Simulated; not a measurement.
The numbers below are computed, except where a source is named.
Co3+, configuration [Ar] 3d6. Level of theory: scalar-relativistic Kohn-Sham, exchange-only LDA, spin-polarised, spherical densities, point nucleus; open shells are filled with parallel spins first (a radial shooting solver on a logarithmic mesh with Libxc functionals).

Local quantities along the radius. ELF = 1/(1 + alpha^2) is the electron localisation function; alpha = (tau - tau_W)/tau_unif compares the Pauli kinetic energy density with that of the uniform gas (summed over spins); -r V(r) is the screened charge that the Kohn-Sham potential of spin up presents (atomic units). tau is taken from the large components.

r (bohr)	ELF	alpha	-r V(r)
0.003154	1.000	0.01721	26.69
0.004074	1.000	0.01809	26.60
0.005305	1.000	0.01954	26.47
0.006908	1.000	0.02181	26.31
0.008995	0.999	0.02532	26.10
0.01171	0.999	0.03090	25.83
0.01513	0.998	0.03983	25.50
0.0197	0.997	0.05603	25.06
0.02565	0.992	0.08722	24.52
0.0334	0.977	0.1535	23.84
0.04349	0.913	0.3087	23.03
0.05618	0.696	0.6617	22.08
0.07316	0.369	1.307	20.93
0.09526	0.290	1.565	19.61
0.124	0.497	1.007	18.11
0.1602	0.747	0.5823	16.51
0.2086	0.820	0.4688	14.75
0.2717	0.656	0.7240	12.93
0.3538	0.234	1.807	11.10
0.4606	0.280	1.605	9.289
0.595	0.672	0.6981	7.599
0.7748	0.791	0.5143	6.050
1.009	0.712	0.6365	4.897
1.314	0.449	1.107	4.171
1.711	0.151	2.374	3.743
2.21	0.031	5.591	3.474
2.877	0.004	16.48	3.271
3.747	0.000	73.41	3.127
4.879	0.000	604.3	3.044

On this mesh the ELF has minima near r = 0.095, 0.40 bohr, which separate the shells, and maxima near 0.21 (0.82), 0.77 (0.79).

Timing: the run behind this took 0.21 s on one thread of Arm Neoverse N1. The host was shared, so the time is rough.
